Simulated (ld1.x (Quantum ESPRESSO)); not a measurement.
**Pseudopotential generation for Ti: TM, PBE, non-relativistic.**

titanium (Ti), norm-conserving Troullier–Martins (Kleinman–Bylander form), made with ld1.x (Quantum ESPRESSO) 7.5 (PBE, non-relativistic). Core [Ar], reference 3d2 4s1.5 4p0.5. Waves: 4s (bound): rc 2.30 bohr; 4p (bound): rc 3.35 bohr; 3d (bound): rc 1.75 bohr. Local part: all-electron potential smoothed inside 2.50 bohr (lloc = -1). Core correction: Bessel-smoothed model core inside 1.35 bohr.

All-electron outer shells of the reference configuration (PBE, non-relativistic, ld1.x):

| shell | level (eV) | outermost node (bohr) | outermost maximum (bohr) |
| --- | --- | --- | --- |
| 3p | -39.46 | 0.37 | 0.90 |
| 3d | -5.04 | – | 0.97 |
| 4s | -4.81 | 1.25 | 2.92 |
| 4p | -1.80 | 1.39 | 3.80 |

Problem. Estimate the cutoffs (Ry, on a coarse ladder) from which the occupation-weighted sum of valence levels, in a spherical-Bessel basis at the reference potential, stays within 10 and 1 mRy of its value at 400 Ry.

Solution. 70 Ry and 80 Ry.

Problem. What does a ghost test show?

Solution. No extra level below or beside the all-electron valence levels (s, p, d, f tested). The logarithmic derivative shows an extra or strongly shifted pseudo pole above the reference energy (s near 0.82 Ry).

Problem. Which valence shell sets the plane-wave cutoff?

Solution. 3d: its level needs 70 Ry to come within 1 mRy, against 15 Ry for 4s.

Problem. Tests: 3d2 4s2 4p0; 3d2 4s1 4p0; 3d2 4s0 4p0; 3d2 4s0 4p2; 3d1 4s2 4p0; 3d3 4s1 4p0; 3d2.5 4s1.5 4p0. Which has the largest error in its energy relative to the reference configuration, and how large is it?

Solution. 3d3 4s1 4p0, with -141 meV (all-electron minus pseudo) on -0.54 eV.

Run time: the run behind this took 1.4 s of wall time on one thread (processor not recorded).
